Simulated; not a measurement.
Basis-set extrapolation for `N[Si@H](Cl)/C=C\[Si@@H](N)Cl` (PBE0-D4/def2-TZVP geometry, frozen core). Multiplicity 1, RHF reference.

|  | def2-TZVPP | def2-QZVPP |
| --- | --- | --- |
| HF | -1686.459859 | -1686.512224 |
| MP2 correlation | -1.363109 | -1.473294 |
| CCSD(T) correlation | -1.502419 | not run |

Energies in hartree. Use E(X) = E(∞) + A·exp(−7.88·√X) for Hartree–Fock and E(X) = E(∞) + B·X^(−2.97) for correlation, with X = 3 and 4, and add CCSD(T) minus MP2 of the smaller set to the MP2 limit.

Problem. What is the CCSD(T) energy at the basis-set limit?

Solution. HF limit: -1686.512224 + (-0.052365) × 0.13774 = -1686.51944. MP2 limit: -1.473294 + (-0.110185) × 0.74074 = -1.55491. Higher-order term: -1.502419 − (-1.363109) = -0.13931. Total: -1688.21366 hartree, 660.0 kJ/mol below CCSD(T)/def2-TZVPP.

Wall-clock times of runs on this molecule (16 atoms): PBE0-D4/def2-QZVPP single point, 13 s; PBE0-D4/def2-TZVP vibrational analysis, 3.2 min. They ran on one NVIDIA H100 GPU, with 3 threads (processor not recorded). Some GPUs were shared, and the program was a development build.
